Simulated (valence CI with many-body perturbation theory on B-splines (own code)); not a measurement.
## Level structure of Mc³⁴⁺

Method: configuration interaction combined with many-body perturbation theory (CI+MBPT): three valence electrons over a frozen Dirac-Fock core [Xe] 4f14 5d10, a basis of 7 s, 7 p, 7 d, 7 f, 4 g, 2 h functions for each j, with the one-electron correlation potential Σ1 (screened to all orders), the two-electron term Σ2, the three-electron term Σ3, Breit, model QED; selected single and double excitations, second order for the rest, scaled by the run's own slope (own B-spline code, finite nucleus).

The last digits are not significant, and no measured levels were compared; by estimate large intervals hold to a few tenths of a per cent, small ones and those within an open d or f shell to about a per cent. Excitations out of the core, of the other parity, are not computed and may begin above about 173 eV (a cautious bound); beyond it only levels of the ground parity were kept, without lifetimes. The start configuration was taken from a lighter ion of the sequence.

Levels 46 to 90 of 148, with energies above the lowest level, (5f5/2^3) J=9/2. "Leading %" is the weight of the configuration and term that name the level; weights of strongly mixed levels are sums over their largest components and can fall short. In the jj column 3d3/2^4 stands for four electrons in 3d with j = 3/2. Lifetimes count E1, E2, E3, M1 and M2 decay at the calculated energies, and are blank where another channel may lead or the interval is too uncertain; long ones can be off by a factor of two.

```
No.  Configuration  Term     J  E (eV)  Leading %  Lifetime  Second component      g                 Leading jj
 46            5f3   2H°  11/2   36.03         52   40.0 μs      33 % 5f3 4G°  1.122             5f7/2^3 (96 %)
 47            5f3   2D°   3/2   36.17         44                38 % 5f3 2P°  1.106             5f7/2^3 (99 %)
 48         5f2 6s    2H   9/2   36.46         47    811 ns    30 % 5f2 6s 4F  1.074      5f5/2 5f7/2 6s (99 %)
 49         5f2 6s    4F   5/2   36.54         56    930 ns    32 % 5f2 6s 2F  1.017      5f5/2 5f7/2 6s (97 %)
 50         5f2 6s    2F   7/2   37.13         43    514 ns    39 % 5f2 6s 2G  0.996      5f5/2 5f7/2 6s (98 %)
 51         5f2 6s    2I  13/2   38.77         59   1.16 μs    41 % 5f2 6s 4H  1.137      5f5/2 5f7/2 6s (91 %)
 52         5f2 6s    4P   3/2   39.11         62    772 ns    17 % 5f2 6s 2D  1.356      5f5/2 5f7/2 6s (97 %)
 53         5f2 6s    4P   5/2   39.12         49    602 ns    36 % 5f2 6s 2F  1.269     5f5/2 5f7/2 6s (100 %)
 54         5f2 6s    2I  11/2   39.70         72    788 ns    26 % 5f2 6s 2H  0.967      5f5/2 5f7/2 6s (98 %)
 55         5f2 6s    2P   3/2   40.74         43    226 ns    32 % 5f2 6s 4P  1.290      5f5/2 5f7/2 6s (95 %)
 56            5f3   2F°   5/2   40.81         63   32.2 μs      26 % 5f3 2D°  0.991             5f7/2^3 (73 %)
 57         5f2 6s    2P   1/2   41.94         74    213 ns    24 % 5f2 6s 4P  1.172      5f5/2 5f7/2 6s (98 %)
 58            5f3   2F°   7/2   42.44         63   17.8 μs      20 % 5f3 2G°  1.114             5f7/2^3 (90 %)
 59         5f2 6s    4H  13/2   46.53         59    846 ns    41 % 5f2 6s 2I  1.164          5f7/2^2 6s (91 %)
 60         5f2 6s    4F   9/2   46.79         53    982 ns    43 % 5f2 6s 2G  1.218          5f7/2^2 6s (99 %)
 61         5f2 6s    2H  11/2   48.17         59    345 ns    27 % 5f2 6s 2I  1.047          5f7/2^2 6s (96 %)
 62         5f2 6s    2F   7/2   48.26         55    413 ns    32 % 5f2 6s 2G  1.057          5f7/2^2 6s (99 %)
 63         5f2 6s    2D   5/2   50.19         51    385 ns    40 % 5f2 6s 4P  1.328         5f7/2^2 6s (100 %)
 64         5f2 6s    2P   3/2   51.35         48    204 ns    41 % 5f2 6s 2D  1.080          5f7/2^2 6s (96 %)
 65         5f 6s2   2F°   5/2   52.07         97   1.42 μs                    0.853          5f5/2 6s^2 (97 %)
 66         5f2 6s    2S   1/2   57.11         73    177 ns    15 % 5f2 6s 4P  1.947          5f7/2^2 6s (97 %)
 67         5f 6s2   2F°   7/2   62.97         98    504 ns                    1.140          5f7/2 6s^2 (98 %)
 68         5f2 6p   4I°   9/2   78.41         55   51.4 ps   33 % 5f2 6p 2H°  0.824      5f5/2^2 6p1/2 (100 %)
 69         5f2 6p   2G°   7/2   81.00         42   45.8 ps   33 % 5f2 6p 4H°  0.858       5f5/2^2 6p1/2 (99 %)
 70         5f2 6p   4G°   5/2   81.17         48   49.8 ps   38 % 5f2 6p 2F°  0.767       5f5/2^2 6p1/2 (98 %)
 71         5f2 6p   2D°   3/2   82.64         44   47.1 ps   31 % 5f2 6p 4F°  0.814       5f5/2^2 6p1/2 (97 %)
 72         5f2 6p   2P°   1/2   87.65         42   48.8 ps   40 % 5f2 6p 4D°  0.674       5f5/2^2 6p1/2 (97 %)
 73         5f2 6p   4I°  11/2   90.13         51   49.2 ps   19 % 5f2 6p 2I°  0.997  5f5/2 5f7/2 6p1/2 (100 %)
 74         5f2 6p   4H°   9/2   90.20         28   48.5 ps   22 % 5f2 6p 4G°  1.035  5f5/2 5f7/2 6p1/2 (100 %)
 75         5f2 6p   4G°   7/2   90.75         36   49.2 ps   18 % 5f2 6p 4F°  1.034  5f5/2 5f7/2 6p1/2 (100 %)
 76         5f2 6p   4F°   5/2   91.33         37   48.5 ps   24 % 5f2 6p 4D°  1.110  5f5/2 5f7/2 6p1/2 (100 %)
 77         5f2 6p   2H°   9/2   92.18         32   46.5 ps   13 % 5f2 6p 4G°  1.042  5f5/2 5f7/2 6p1/2 (100 %)
 78         5f2 6p   2F°   7/2   92.85         36   45.7 ps   20 % 5f2 6p 4G°  1.092  5f5/2 5f7/2 6p1/2 (100 %)
 79         5f2 6p   2D°   3/2   93.87         27   49.0 ps   24 % 5f2 6p 4D°  1.199   5f5/2 5f7/2 6p1/2 (97 %)
 80         5f2 6p   2K°  13/2   94.24         47   49.4 ps   34 % 5f2 6p 2I°  1.022   5f5/2 5f7/2 6p1/2 (95 %)
 81         5f2 6p   4P°   1/2   94.99         48   49.5 ps   28 % 5f2 6p 4D°  1.752  5f5/2 5f7/2 6p1/2 (100 %)
 82         5f2 6p   2H°  11/2   95.15         47   45.8 ps   26 % 5f2 6p 2I°  1.087   5f5/2 5f7/2 6p1/2 (93 %)
 83         5f2 6p   2D°   5/2   95.22         28   46.4 ps   19 % 5f2 6p 4D°  1.097   5f5/2 5f7/2 6p1/2 (98 %)
 84         5f2 6p   4D°   3/2   97.15         39   45.6 ps   29 % 5f2 6p 2P°  1.303   5f5/2 5f7/2 6p1/2 (99 %)
 85       5f 6s 6p    4G   5/2  101.33         63   1.22 ns  13 % 5f 6s 6p 4F  0.727     5f5/2 6s 6p1/2 (100 %)
 86         5f2 6p   4G°  11/2  102.43         36   47.0 ps   22 % 5f2 6p 2H°  1.133       5f7/2^2 6p1/2 (93 %)
 87         5f2 6p   2F°   7/2  102.72         33   46.8 ps   32 % 5f2 6p 4D°  1.191      5f7/2^2 6p1/2 (100 %)
 88         5f2 6p   2I°  13/2  103.53         38   46.8 ps   22 % 5f2 6p 2K°  1.078       5f7/2^2 6p1/2 (95 %)
 89         5f2 6p   2G°   9/2  103.58         35   46.9 ps   28 % 5f2 6p 2H°  1.084      5f7/2^2 6p1/2 (100 %)
 90       5f 6s 6p    4G   7/2  104.83         37   99.2 ps  34 % 5f 6s 6p 2G  1.001      5f5/2 6s 6p1/2 (99 %)
```

Timing: the calculation behind this took 96 s of wall time on one thread of Intel Xeon at 2.3 GHz. The host was shared, so the time is rough.
